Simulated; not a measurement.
Two structures of C₂H₇BO, singlet, reached by relaxing down either side of one saddle point (PBE0-D4/def2-TZVP). Energies are electronic, without zero-point energy. Computed with an electronic-structure code (basis: def2-TZVPP and def2-QZVPP); correlated methods freeze the cores. Extrapolation: Hartree–Fock as exp(−7.88 √X), correlation as X^−2.97. First:

B1  (0.112, -0.370, -0.074)
O2  (0.675, -1.602, -0.234)
C3  (0.879, 0.783, 0.679)
H4  (0.395, 0.970, 1.645)
C5  (-1.325, -0.164, -0.668)
H6  (1.560, -1.659, 0.134)
H7  (0.817, 1.728, 0.130)
H8  (1.934, 0.574, 0.877)
H9  (-1.987, 0.345, 0.038)
H10  (-1.266, 0.493, -1.545)
H11  (-1.794, -1.098, -0.983)
(Å)

Second:

```
11
angstrom
B 0.0476 0.1853 0.0557
O 0.4768 -1.1560 0.9058
C 0.9723 1.2364 0.2670
H 1.3526 -0.9548 1.2640
C -1.2679 -0.1396 -0.7285
H 0.5500 -1.9341 0.3388
H 0.8402 2.2133 -0.1859
H 1.8574 1.1766 0.9005
H -2.0996 -0.4051 -0.0669
H -1.5735 0.7382 -1.3015
H -1.1560 -0.9604 -1.4488
```

Task: Which bonds change from the first to the second?

Result: C₂H₇BO ([CH3][B]([CH3])[OH]) → C₂H₅B ([CH2][B][CH3]) + H₂O (still joined by a long B–O bond); bonds formed: O2–H4; bonds broken: C3–H4; bonds weakened to dative contacts: B1–O2.

Task: Give the saddle point's structure and its height above each. (Judge from chemistry; the value comes from the calculation.)

Result: Computed: 3.553 eV above the first and 0.637 eV above the second (CCSD(T) at an estimated basis limit (MP2 extrapolated from triple and quadruple zeta, plus CCSD(T) − MP2 in triple zeta)).
```xyz
11
angstrom
B 0.0476 -0.0058 -0.0621
O 0.4646 -1.2590 0.8257
C 1.0159 1.0078 0.3088
H 0.7900 -0.2289 1.2683
C -1.3405 -0.1224 -0.7503
H 1.2120 -1.7528 0.4668
H 0.8205 2.0699 0.2008
H 2.0583 0.7933 0.5484
H -2.1231 -0.4327 -0.0520
H -1.6402 0.8168 -1.2178
H -1.3052 -0.8863 -1.5364
```

The T1 diagnostic stays at or below 0.013.

Labels in which every atom is bracketed show which atoms are joined, not bond orders.

For scale, one of the runs: CCSD(T)/def2-TZVPP, 222 basis functions, launched by `dft run in.yaml --threads 4 --pin off --events-out ev --progress --plain --max-ram 9574MiB`. The run took 110 s on 4 CPU threads of an Intel Xeon (shared host), with 3.7 GiB of host memory at its peak.
